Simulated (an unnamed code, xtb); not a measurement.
Relative energy of two structures of ClHSi3

We compare a, a singlet given by its coordinates, with b, a singlet given by its coordinates. Both are isolated molecules in the gas phase, relaxed with PBE0-D3(BJ)/def2-SVP.

a (Å):

```xyz
5

Cl   -0.9162   -2.0457   -2.0579
Si   -1.3526    0.4807   -0.3550
Si   -0.0095   -0.2629    1.2727
Si    0.4134   -1.3563   -0.5836
H     1.7404   -1.7839   -1.1159
```

Close contacts (Å): Cl1–Si4 2.10, Si2–Si3 2.24, Si2–Si4 2.56, Si3–Si4 2.20, Si4–H5 1.49.

b (Å):

```xyz
5

Cl    1.7729   -0.5515   -1.5662
Si   -0.9220    0.1020    0.1598
Si    0.9237    1.2223   -0.7837
Si   -0.3653    0.1607    2.2657
H    -1.2019    1.3087    1.3296
```

Close contacts (Å): Cl1–Si3 2.12, Si2–Si3 2.36, Si2–Si4 2.18, Si2–H5 1.70, Si4–H5 1.70.

Problem. Estimate which is lower in electronic energy at CCSD(T)/def2-TZVP, and by roughly how much.

Solution. The CCSD(T)/def2-TZVP calculation puts structure a lower, by 48.5 kJ/mol.

How the difference moves with the method:

```
               level              geometry  E(b) − E(a) (kJ/mol)  departure from the last row (kJ/mol)  job, with rough time for the two
PBE0-D3(BJ)/def2-SVP  PBE0-D3(BJ)/def2-SVP                   +41.9                                  −6.6               optimisation, 3 min
        HF/def2-TZVP  PBE0-D3(BJ)/def2-SVP                   +37.4                                 −11.1           part of the CCSD(T) run
       MP2/def2-TZVP  PBE0-D3(BJ)/def2-SVP                   +68.5                                 +20.0           part of the CCSD(T) run
   CCSD(T)/def2-TZVP  PBE0-D3(BJ)/def2-SVP                   +48.5                                                   single point, 2.6 min
```

None of the levels shown reverses the order. The largest departure from CCSD(T)/def2-TZVP is that of MP2/def2-TZVP, 20.0 kJ/mol. Levels run at GFN2-xTB geometries aren't shown.

With harmonic frequencies from PBE0-D3(BJ)/def2-SVP (ideal gas, rigid rotor, one conformer each, 298.15 K, 1 atm): on the last row, ΔE + ΔZPE = +45.3, ΔH = +45.8, ΔG = +43.1 kJ/mol.

The T1 diagnostic of structures a and b is large, so the coupled-cluster value is less sure. The correlated steps freeze 20 core orbitals. Programs: unnamed code; the last row on 1 thread of AMD EPYC (Zen 3) on a shared host.

Timing: 12 timed runs behind this (inputs of 5 atoms), on one thread of AMD EPYC (Zen 3). The machines were shared, and the unnamed code was a development build.
